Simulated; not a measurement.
A geometry optimisation was started from the structure below. ZnCl2 (intended: SMILES [Cl][Zn][Cl]), bond Zn1-Cl3 stretched by 0.9 A.

```xyz
3

Zn     0.3121    -0.0245    -0.1143
Cl     1.7194     0.4437    -1.6640
Cl    -2.0316    -0.4191     1.7783
```
Charge 0, spin multiplicity 1.

Method: PBE/def2-TZVP, restricted as run.

After 7 energy evaluations the energy has fallen by 210.9 kJ/mol and the intended bonds are there. Against the start: Newly counted as bonds: Zn1–Cl3 (3.04 → 2.09 Å). The end point (D∞h): minimum.

Final geometry:
Distances (Å): Zn1–Cl2 2.091, Zn1–Cl3 2.091; angles (°): Cl2–Zn1–Cl3 179.9.

Bonds are judged by distance (1.2 times the sum of covalent radii, 1.32 for bridging hydrogen, 1.5 where pieces are held stiffly; atoms across a flat four-ring of two O, N, S or halogen bridges, and doubly bridged s-block atoms, are not joined).
